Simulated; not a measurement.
Reactions of C2H10Si3 (`C[SiH]1C[SiH]1[SiH3]`).

Computed with an electronic-structure code on PBE0-D4/def2-TZVP structures; ΔE is electronic, products minus reactants. CCSD(T)/CBS is the MP2 limit (def2-TZVPP, def2-QZVPP) plus CCSD(T) − MP2 in def2-TZVPP, frozen cores. This one scheme is used for every species, atoms too. Open shells (•) are unrestricted, without spin–orbit coupling. Spin–orbit coupling would lower the free atoms: a little for C, Si. Each species was taken in one conformer, which may not be the lowest. Close contacts that the SMILES don't draw, and that count in the energies: H···Si 1.62 Å in `C[SiH2]C1[SiH2][SiH2]1`.

| reaction | CCSD(T)/CBS(def2) (eV) |
| --- | --- |
| `C[Si@H]1C[Si@@H]1[SiH3]` → `C=C[SiH]([SiH3])[SiH3]` | ? |
| `C[Si@H]1C[Si@@H]1[SiH3]` → `[SiH3]C=C([SiH3])[SiH3]` | -0.09 |
| `C[Si@H]1C[Si@@H]1[SiH3]` → `C=C([SiH3])[SiH2][SiH3]` | ? |
| `C[Si@H]1C[Si@@H]1[SiH3]` → `[SiH3]CC1[SiH2][SiH2]1` | 0.24 |
| `C[Si@H]1C[Si@@H]1[SiH3]` → `C[SiH2]C1[SiH2][SiH2]1` | -0.20 |
| `C[Si@H]1C[Si@@H]1[SiH3]` → 2 C• + 10 H• + 3 Si• | 51.66 |
| `C[Si@H]1C[Si@@H]1[SiH3]` + NH₃ → `N[Si@@H]1C[Si@H]1[SiH3]` + CH₄ | -0.98 |

Task: Fill in the missing values. (Estimate.)

Result: the program gave: `C[Si@H]1C[Si@@H]1[SiH3]` → `C=C[SiH]([SiH3])[SiH3]`: -0.27 eV; `C[Si@H]1C[Si@@H]1[SiH3]` → `C=C([SiH3])[SiH2][SiH3]`: -0.25 eV.

Largest T1 diagnostic: 0.014, for `C[Si@H]1C[Si@@H]1[SiH3]`.

Wall times of runs on species here (4 to 15 atoms): PBE0-D4/def2-TZVPP single point (9 runs), 0.25 to 5 s each on 2 to 4 threads, plus one NVIDIA H100 GPU for 6 of the runs; PBE0-D4/def2-TZVP relaxation (9 runs), 0.85 to 49 s each on 2 to 4 threads, plus one NVIDIA H100 GPU for 6 of the runs. They ran on AMD EPYC 7R13 or Arm Neoverse V1 (where recorded). Some hosts and some GPUs were shared, so the times are rough. The program was a development build.
